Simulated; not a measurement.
The multiplicity was assumed; other spin states weren't computed. The geometry has S6 symmetry (within 0.05 Å) and had no frequency check at the DFT level, so a distortion to lower symmetry isn't ruled out.

Species: C12H24O24Ti6 with the pieces (SMILES) C[O-], O=C[O-] (charge 0, multiplicity 1).

Computed with PBE-D3(BJ)/def2-SVP. No frequencies were computed at this level.

Input:
```yaml
crystal:
  periodic: [false, false, false]
  atoms:
    - { symbol: Ti, position_ang: [1.842916, 0.290669, 1.277445] }
    - { symbol: O, position_ang: [0.557061, 1.478771, 1.098574] }
    - { symbol: Ti, position_ang: [-1.172713, 1.451391, 1.277056] }
    - { symbol: O, position_ang: [-1.559047, -0.256206, 1.098996] }
    - { symbol: Ti, position_ang: [-0.67014, -1.740416, 1.278323] }
    - { symbol: O, position_ang: [1.001618, -1.221053, 1.09947] }
    - { symbol: Ti, position_ang: [0.67008, 1.740605, -1.278223] }
    - { symbol: O, position_ang: [1.558766, 0.256362, -1.099207] }
    - { symbol: Ti, position_ang: [-1.842936, -0.290615, -1.277491] }
    - { symbol: O, position_ang: [-1.001807, 1.221353, -1.09951] }
    - { symbol: Ti, position_ang: [1.172538, -1.451287, -1.277214] }
    - { symbol: O, position_ang: [-0.557199, -1.478652, -1.098488] }
    - { symbol: O, position_ang: [3.222995, 1.808195, 0.924215] }
    - { symbol: O, position_ang: [2.440856, 2.775722, -0.935507] }
    - { symbol: C, position_ang: [3.25455, 2.639743, -0.001197] }
    - { symbol: H, position_ang: [4.120369, 3.348522, 0.002653] }
    - { symbol: O, position_ang: [0.045897, 3.694853, -0.925891] }
    - { symbol: O, position_ang: [-1.18364, 3.502227, 0.933567] }
    - { symbol: C, position_ang: [-0.658512, 4.138464, -0.000764] }
    - { symbol: H, position_ang: [-0.83904, 5.242741, -0.00495] }
    - { symbol: O, position_ang: [-3.177263, 1.88804, 0.923793] }
    - { symbol: O, position_ang: [-3.624484, 0.724938, -0.934595] }
    - { symbol: C, position_ang: [-3.913304, 1.498791, -0.001144] }
    - { symbol: H, position_ang: [-4.959911, 1.894565, 0.002179] }
    - { symbol: O, position_ang: [-3.223047, -1.808846, -0.924452] }
    - { symbol: O, position_ang: [-2.439948, -2.775987, 0.93511] }
    - { symbol: C, position_ang: [-3.254118, -2.640135, 0.001148] }
    - { symbol: H, position_ang: [-4.1198, -3.349113, -0.002171] }
    - { symbol: O, position_ang: [-0.044963, -3.694851, 0.92702] }
    - { symbol: O, position_ang: [1.183674, -3.501892, -0.933023] }
    - { symbol: C, position_ang: [0.659359, -4.138216, 0.001742] }
    - { symbol: H, position_ang: [0.841186, -5.242285, 0.00647] }
    - { symbol: O, position_ang: [3.17716, -1.887415, -0.924735] }
    - { symbol: O, position_ang: [3.624435, -0.72537, 0.934315] }
    - { symbol: C, position_ang: [3.913353, -1.498313, 0.000164] }
    - { symbol: H, position_ang: [4.960368, -1.893003, -0.004242] }
    - { symbol: O, position_ang: [2.142853, 0.371108, 2.987137] }
    - { symbol: C, position_ang: [2.311751, -0.734358, 3.84255] }
    - { symbol: H, position_ang: [1.481534, -1.450439, 3.69826] }
    - { symbol: H, position_ang: [3.272733, -1.224487, 3.615831] }
    - { symbol: H, position_ang: [2.319863, -0.373848, 4.880649] }
    - { symbol: O, position_ang: [0.75073, 2.039709, -2.98805] }
    - { symbol: C, position_ang: [1.792384, 1.632545, -3.843332] }
    - { symbol: H, position_ang: [1.998006, 0.555823, -3.69764] }
    - { symbol: H, position_ang: [1.483714, 1.818205, -4.881568] }
    - { symbol: H, position_ang: [2.697128, 2.220481, -3.617795] }
    - { symbol: O, position_ang: [-1.392115, 1.67156, 2.98668] }
    - { symbol: C, position_ang: [-0.519148, 2.37026, 3.842268] }
    - { symbol: H, position_ang: [0.51629, 2.010241, 3.69694] }
    - { symbol: H, position_ang: [-0.576148, 3.447777, 3.616767] }
    - { symbol: H, position_ang: [-0.834564, 2.19565, 4.880414] }
    - { symbol: O, position_ang: [-2.142847, -0.371085, -2.987199] }
    - { symbol: C, position_ang: [-2.311478, 0.734214, -3.842843] }
    - { symbol: H, position_ang: [-1.481315, 1.450346, -3.698444] }
    - { symbol: H, position_ang: [-2.31925, 0.373547, -4.880906] }
    - { symbol: H, position_ang: [-3.272543, 1.224417, -3.616553] }
    - { symbol: O, position_ang: [-0.751131, -2.039056, 2.988269] }
    - { symbol: C, position_ang: [-1.793158, -1.631858, 3.843075] }
    - { symbol: H, position_ang: [-1.998197, -0.554961, 3.697771] }
    - { symbol: H, position_ang: [-2.698053, -2.21927, 3.616685] }
    - { symbol: H, position_ang: [-1.485218, -1.818186, 4.881421] }
    - { symbol: O, position_ang: [1.391481, -1.671563, -2.986912] }
    - { symbol: C, position_ang: [0.518514, -2.371381, -3.841603] }
    - { symbol: H, position_ang: [-0.516765, -2.01052, -3.697348] }
    - { symbol: H, position_ang: [0.834539, -2.198874, -4.879894] }
    - { symbol: H, position_ang: [0.574799, -3.448493, -3.614067] }
basis:
  gaussian: { orbitals: def2-svp }
hamiltonian:
  xc: pbe
  dispersion: d3bj
relax:
  max_steps: 150
  f_tol: 0.02
scf:
  lower_state_search: light
```

Output:

```
[...]
these checks for a lower state are left out or cut short: starts, cluster_reference, orbital_swaps, neighbouring_geometries, increment
9000 factors; their error is unknown
mean field evaluation 96: about -200534.1812 eV, gradient 3.6e-1 eV
mean field -200534.18147720 eV, -7369.4952423370 hartree, gradient 2.6e-5 eV, S^2 0.000000; 0 other end points of the search recorded, 0 dependent functions left out
reference -200534.18163943 eV, -7369.4952482986 hartree; 210, 210 occupied and 600, 600 virtual orbitals, 9000 factors
relax step  13: F+E_penalty+E_count = -200537.71484734 eV  Δ(F+E_penalty+E_count) = -1.059e-3 eV  max|allowed force component| = 7.767e-3 eV/Å  Δτ_max = 0.0244 Å  (41 SCF iters, accepted)
these checks for a lower state are left out or cut short: starts, cluster_reference, orbital_swaps, neighbouring_geometries, increment
9000 factors; their error is unknown
mean field -200534.18030555 eV, -7369.4951992796 hartree, gradient 2.6e-5 eV, S^2 0.000000; 0 other end points of the search recorded, 0 dependent functions left out
reference -200534.18046780 eV, -7369.4952052420 hartree; 210, 210 occupied and 600, 600 virtual orbitals, 9000 factors
relax step  14: F+E_penalty+E_count = -200537.71542363 eV  Δ(F+E_penalty+E_count) = -5.763e-4 eV  max|allowed force component| = 2.209e-2 eV/Å  Δτ_max = 0.0382 Å  (39 SCF iters, accepted)
these checks for a lower state are left out or cut short: starts, cluster_reference, orbital_swaps, neighbouring_geometries, increment
9000 factors; their error is unknown
mean field -200534.17955610 eV, -7369.4951717377 hartree, gradient 1.2e-5 eV, S^2 0.000000; 0 other end points of the search recorded, 0 dependent functions left out
reference -200534.17971836 eV, -7369.4951777007 hartree; 210, 210 occupied and 600, 600 virtual orbitals, 9000 factors
relax step  15: F+E_penalty+E_count = -200537.71577745 eV  Δ(F+E_penalty+E_count) = -3.538e-4 eV  max|allowed force component| = 4.543e-2 eV/Å  Δτ_max = 0.0354 Å  (41 SCF iters, accepted)
these checks for a lower state are left out or cut short: starts, cluster_reference, orbital_swaps, neighbouring_geometries, increment
9000 factors; their error is unknown
mean field -200534.17877183 eV, -7369.4951429162 hartree, gradient 2.7e-5 eV, S^2 0.000000; 0 other end points of the search recorded, 0 dependent functions left out
reference -200534.17893410 eV, -7369.4951488796 hartree; 210, 210 occupied and 600, 600 virtual orbitals, 9000 factors
relax step  16: F+E_penalty+E_count = -200537.71622981 eV  Δ(F+E_penalty+E_count) = -4.524e-4 eV  max|allowed force component| = 4.358e-2 eV/Å  Δτ_max = 0.0111 Å  (34 SCF iters, accepted)
these checks for a lower state are left out or cut short: starts, cluster_reference, orbital_swaps, neighbouring_geometries, increment
9000 factors; their error is unknown
mean field -200534.17457432 eV, -7369.4949886606 hartree, gradient 1.2e-5 eV, S^2 0.000000; 0 other end points of the search recorded, 0 dependent functions left out
reference -200534.17473662 eV, -7369.4949946250 hartree; 210, 210 occupied and 600, 600 virtual orbitals, 9000 factors
relax step  17: F+E_penalty+E_count = -200537.71560357 eV  Δ(F+E_penalty+E_count) = +6.262e-4 eV  max|allowed force component| = 9.275e-2 eV/Å  Δτ_max = 0.0363 Å  (41 SCF iters, rejected (line search))
these checks for a lower state are left out or cut short: starts, cluster_reference, orbital_swaps, neighbouring_geometries, increment
9000 factors; their error is unknown
mean field evaluation 128: about -200534.4210 eV, gradient 1.1e0 eV
mean field -200534.17800659 eV, -7369.4951147944 hartree, gradient 2.7e-5 eV, S^2 0.000000; 0 other end points of the search recorded, 0 dependent functions left out
reference -200534.17816888 eV, -7369.4951207585 hartree; 210, 210 occupied and 600, 600 virtual orbitals, 9000 factors
relax step  18: F+E_penalty+E_count = -200537.71690658 eV  Δ(F+E_penalty+E_count) = -6.768e-4 eV  max|allowed force component| = 2.990e-2 eV/Å  Δτ_max = 0.0179 Å  (40 SCF iters, accepted)
these checks for a lower state are left out or cut short: starts, cluster_reference, orbital_swaps, neighbouring_geometries, increment
9000 factors; their error is unknown
mean field -200534.17371273 eV, -7369.4949569980 hartree, gradient 1.1e-5 eV, S^2 0.000000; 0 other end points of the search recorded, 0 dependent functions left out
reference -200534.17387502 eV, -7369.4949629618 hartree; 210, 210 occupied and 600, 600 virtual orbitals, 9000 factors
relax step  19: F+E_penalty+E_count = -200537.71710051 eV  Δ(F+E_penalty+E_count) = -1.939e-4 eV  max|allowed force component| = 4.760e-2 eV/Å  Δτ_max = 0.0676 Å  (40 SCF iters, accepted)
these checks for a lower state are left out or cut short: starts, cluster_reference, orbital_swaps, neighbouring_geometries, increment
9000 factors; their error is unknown
mean field -200534.17584136 eV, -7369.4950352237 hartree, gradient 2.3e-5 eV, S^2 0.000000; 0 other end points of the search recorded, 0 dependent functions left out
reference -200534.17600365 eV, -7369.4950411876 hartree; 210, 210 occupied and 600, 600 virtual orbitals, 9000 factors
relax step  20: F+E_penalty+E_count = -200537.71791609 eV  Δ(F+E_penalty+E_count) = -8.156e-4 eV  max|allowed force component| = 3.546e-2 eV/Å  Δτ_max = 0.0088 Å  (33 SCF iters, accepted)
these checks for a lower state are left out or cut short: starts, cluster_reference, orbital_swaps, neighbouring_geometries, increment
9000 factors; their error is unknown
mean field -200534.17787474 eV, -7369.4951099488 hartree, gradient 2.6e-5 eV, S^2 0.000000; 0 other end points of the search recorded, 0 dependent functions left out
reference -200534.17803706 eV, -7369.4951159141 hartree; 210, 210 occupied and 600, 600 virtual orbitals, 9000 factors
relax step  21: F+E_penalty+E_count = -200537.71860474 eV  Δ(F+E_penalty+E_count) = -6.887e-4 eV  max|allowed force component| = 7.553e-3 eV/Å  Δτ_max = 0.0159 Å  (40 SCF iters, accepted)
these checks for a lower state are left out or cut short: starts, cluster_reference, orbital_swaps, neighbouring_geometries, increment
9000 factors; their error is unknown
mean field evaluation 160: about -200534.1766 eV, gradient 1.1e-5 eV
mean field -200534.17659553 eV, -7369.4950629387 hartree, gradient 1.1e-5 eV, S^2 0.000000; 0 other end points of the search recorded, 0 dependent functions left out
reference -200534.17675786 eV, -7369.4950689044 hartree; 210, 210 occupied and 600, 600 virtual orbitals, 9000 factors
relax step  22: F+E_penalty+E_count = -200537.71901366 eV  Δ(F+E_penalty+E_count) = -4.089e-4 eV  max|allowed force component| = 1.977e-2 eV/Å  Δτ_max = 0.0456 Å  (41 SCF iters, accepted)
9000 factors; their error is unknown
mean field evaluation 192: about -200534.1766 eV, gradient 9.3e-4 eV
mean field -200534.17659553 eV, -7369.4950629387 hartree, gradient 1.1e-5 eV, S^2 0.000000; 1 other end points of the search recorded, 0 dependent functions left out
reference -200534.17675786 eV, -7369.4950689044 hartree; 210, 210 occupied and 600, 600 virtual orbitals, 9000 factors
Total energy: -200537.71917599 eV, -7369.6252503695 hartree
Atom 0 at     1.971057     0.365044     1.201431 Å, force    -0.000364    -0.000951    -0.000561 eV/Å
Atom 1 at     0.616733     1.612903     0.934207 Å, force     0.004880     0.002379     0.003572 eV/Å
Atom 2 at    -1.299729     1.523667     1.201919 Å, force    -0.003090    -0.000842    -0.002924 eV/Å
Atom 3 at    -1.703199    -0.273085     0.936442 Å, force    -0.004179     0.005005     0.000078 eV/Å
Atom 4 at    -0.667577    -1.888347     1.203406 Å, force    -0.003664    -0.001716    -0.003296 eV/Å
Atom 5 at     1.089509    -1.339321     0.936677 Å, force     0.004321    -0.002721    -0.001266 eV/Å
Atom 6 at     0.668856     1.887557    -1.202979 Å, force    -0.001056     0.002604    -0.002056 eV/Å
Atom 7 at     1.704282     0.272097    -0.936369 Å, force     0.004824    -0.001295    -0.000937 eV/Å
Atom 8 at    -1.969963    -0.365860    -1.201099 Å, force    -0.001661    -0.000739     0.002672 eV/Å
Atom 9 at    -1.088790     1.338890    -0.936202 Å, force     0.000315     0.004281    -0.000357 eV/Å
Atom 10 at     1.300903    -1.524289    -1.202758 Å, force    -0.002490    -0.002192     0.009395 eV/Å
Atom 11 at    -0.615435    -1.613329    -0.934625 Å, force    -0.002450    -0.003129    -0.002299 eV/Å
Atom 12 at     3.332923     1.880157     0.931152 Å, force     0.004255    -0.005974     0.005996 eV/Å
Atom 13 at     2.482296     2.907212    -0.897079 Å, force     0.005296     0.003611    -0.002616 eV/Å
Atom 14 at     3.338214     2.756682     0.015340 Å, force    -0.011690     0.003598    -0.004293 eV/Å
Atom 15 at     4.200092     3.472002     0.023235 Å, force     0.001988    -0.000678    -0.000280 eV/Å
Atom 16 at     0.037710     3.825063    -0.935139 Å, force     0.005516    -0.001242    -0.006185 eV/Å
Atom 17 at    -1.276963     3.603490     0.893416 Å, force    -0.002741     0.003632     0.002841 eV/Å
Atom 18 at    -0.719059     4.268534    -0.019904 Å, force    -0.002929    -0.003622     0.005418 eV/Å
Atom 19 at    -0.907568     5.372630    -0.028648 Å, force     0.000162     0.000525    -0.000987 eV/Å
Atom 20 at    -3.293370     1.944883     0.934680 Å, force     0.000895     0.005690     0.002537 eV/Å
Atom 21 at    -3.759457     0.694247    -0.892771 Å, force    -0.005671     0.001501    -0.004646 eV/Å
Atom 22 at    -4.056221     1.510628     0.019985 Å, force     0.004469    -0.009527     0.002003 eV/Å
Atom 23 at    -5.106925     1.898576     0.029672 Å, force    -0.000290     0.002196    -0.001349 eV/Å
Atom 24 at    -3.331404    -1.881337    -0.931525 Å, force    -0.003668     0.004266    -0.005057 eV/Å
Atom 25 at    -2.481296    -2.908041     0.897126 Å, force    -0.000946    -0.004417     0.005310 eV/Å
Atom 26 at    -3.336733    -2.757893    -0.015671 Å, force     0.005994    -0.000610     0.001332 eV/Å
Atom 27 at    -4.198595    -3.473266    -0.023855 Å, force    -0.001126     0.000245     0.000116 eV/Å
Atom 28 at    -0.036635    -3.825525     0.934989 Å, force    -0.002754    -0.002197     0.002589 eV/Å
Atom 29 at     1.277471    -3.604136    -0.893976 Å, force     0.004117    -0.003415    -0.005393 eV/Å
Atom 30 at     0.719662    -4.269185     0.019308 Å, force    -0.000279     0.006095     0.001556 eV/Å
Atom 31 at     0.907798    -5.373320     0.028082 Å, force     0.000006    -0.000983    -0.000170 eV/Å
Atom 32 at     3.294102    -1.945861    -0.934533 Å, force     0.002507    -0.005526    -0.001065 eV/Å
Atom 33 at     3.760071    -0.695512     0.893132 Å, force     0.007828    -0.002494     0.004026 eV/Å
Atom 34 at     4.056911    -1.511967    -0.019545 Å, force    -0.008977     0.009797    -0.002925 eV/Å
Atom 35 at     5.107403    -1.900420    -0.028904 Å, force     0.000760    -0.001900     0.001455 eV/Å
Atom 36 at     2.046889     0.169016     2.965549 Å, force     0.000700     0.005055     0.001768 eV/Å
Atom 37 at     2.122283    -0.763206     4.003434 Å, force    -0.003660    -0.011398     0.009221 eV/Å
Atom 38 at     1.481317    -1.643510     3.774632 Å, force     0.011410     0.012442     0.004112 eV/Å
Atom 39 at     3.173228    -1.102552     4.142261 Å, force    -0.019731     0.006016     0.001581 eV/Å
Atom 40 at     1.770680    -0.303854     4.955083 Å, force     0.009496    -0.008720    -0.019765 eV/Å
Atom 41 at     0.878316     1.853702    -2.967089 Å, force    -0.001491     0.002191    -0.003764 eV/Å
Atom 42 at     1.729039     1.454349    -4.001071 Å, force     0.005054    -0.005679    -0.004934 eV/Å
Atom 43 at     2.168070     0.458004    -3.772163 Å, force    -0.004444     0.012005    -0.004203 eV/Å
Atom 44 at     1.160997     1.383278    -4.956180 Å, force     0.011282     0.002517     0.016273 eV/Å
Atom 45 at     2.550522     2.193610    -4.132893 Å, force    -0.013623    -0.011023    -0.001370 eV/Å
Atom 46 at    -1.165382     1.688979     2.965689 Å, force     0.000617     0.003645     0.012405 eV/Å
Atom 47 at    -0.393748     2.225463     3.999981 Å, force     0.000991    -0.002211    -0.001903 eV/Å
Atom 48 at     0.688334     2.115478     3.766223 Å, force    -0.010124     0.002665     0.005868 eV/Å
Atom 49 at    -0.629924     3.304193     4.138562 Å, force     0.003653    -0.016898     0.001009 eV/Å
Atom 50 at    -0.609560     1.691284     4.952856 Å, force     0.004520     0.010549    -0.015673 eV/Å
Atom 51 at    -2.046530    -0.168563    -2.965038 Å, force    -0.001079     0.000270    -0.009540 eV/Å
Atom 52 at    -2.123965     0.766923    -4.000240 Å, force     0.003291     0.003449    -0.000886 eV/Å
Atom 53 at    -1.482113     1.646043    -3.770139 Å, force    -0.008400    -0.009064    -0.004231 eV/Å
Atom 54 at    -1.774879     0.309910    -4.953786 Å, force    -0.008922     0.008829     0.016337 eV/Å
Atom 55 at    -3.174959     1.107297    -4.135286 Å, force     0.016895    -0.005990    -0.002729 eV/Å
Atom 56 at    -0.878277    -1.854501     2.967306 Å, force     0.002737    -0.001605     0.004094 eV/Å
Atom 57 at    -1.731821    -1.455042     3.998928 Å, force    -0.006666     0.007617     0.006707 eV/Å
Atom 58 at    -2.164988    -0.455621     3.772240 Å, force     0.005683    -0.011671     0.001970 eV/Å
Atom 59 at    -2.557849    -2.190437     4.123596 Å, force     0.014553     0.009231     0.003567 eV/Å
Atom 60 at    -1.167703    -1.390502     4.956799 Å, force    -0.012602    -0.004307    -0.015359 eV/Å
Atom 61 at     1.166442    -1.689386    -2.966380 Å, force     0.001862    -0.000569    -0.008634 eV/Å
Atom 62 at     0.394754    -2.225015    -4.000829 Å, force    -0.008325    -0.000424    -0.004630 eV/Å
Atom 63 at    -0.687583    -2.110105    -3.770004 Å, force     0.014277    -0.001724    -0.003676 eV/Å
Atom 64 at     0.614637    -1.693809    -4.954515 Å, force    -0.003651    -0.013300     0.016814 eV/Å
Atom 65 at     0.626397    -3.305197    -4.136146 Å, force    -0.002411     0.018845    -0.002660 eV/Å
Dipole moment:     0.001182     0.000228    -0.000303 e Å
```

Cost: around 80 core-minutes (rough).
